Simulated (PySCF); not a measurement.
Intended: C4H9O2S (SMILES O=S1(=[OH+])CCCC1), charge +1, singlet, at a GFN2-xTB geometry, HF/3-21G (PySCF).

Input for PySCF:
```python
from pyscf import gto, scf

mol = gto.M(
    atom='''
O     1.51152948    0.46643886   -1.24309723
S     0.62912650    0.24409693   -0.15893908
O     1.27185554    0.70569780    1.20618995
C    -0.98062429    1.07394080   -0.20980790
C    -1.93264431   -0.10768255   -0.28481530
C    -1.34456367   -1.23699743    0.57124462
C     0.08377631   -1.46043585    0.11289643
H     2.18642629    1.01690896    1.19639492
H    -1.01882340    1.73861810   -1.06683965
H    -1.07813283    1.63362773    0.71664594
Hh    -2.03764828   -0.44275329   -1.31783511
H    -2.92128192    0.16891887    0.08009021
H    -1.35807917   -0.95174420    1.62418067
H    -1.93697440   -2.14443754    0.45965375
H     0.72363159   -1.93507359    0.84927960
H     0.15211376   -1.97965890   -0.84039368
''',
    basis='3-21g',
    charge=1,
    verbose=4,
)

mf = scf.RHF(mol)
mf.kernel()
mf.analyze()
```

Output, abridged:

```
Traceback (most recent call last):
  File "input.py", line 3, in <module>
  File "site-packages/pyscf/gto/mole.py", line 119, in M
  File "site-packages/pyscf/gto/mole.py", line 2558, in build
  File "site-packages/pyscf/gto/mole.py", line 394, in format_atom
  File "site-packages/pyscf/gto/mole.py", line 394, in <listcomp>
  File "site-packages/pyscf/gto/mole.py", line 373, in str2atm
  File "site-packages/pyscf/data/elements.py", line 1218, in _atom_symbol
RuntimeError: Unsupported atom symbol HH
```

Question: Why isn't this the intended calculation, and what should change?

Answer: The element symbol of atom 11 was typed as Hh. The program stops before any SCF cycle: `RuntimeError: Unsupported atom symbol HH`. Mend: type H.
```diff
-Hh    -2.03764828   -0.44275329   -1.31783511
+H    -2.03764828   -0.44275329   -1.31783511
```
The mended run converges to -699.84544 Eh.
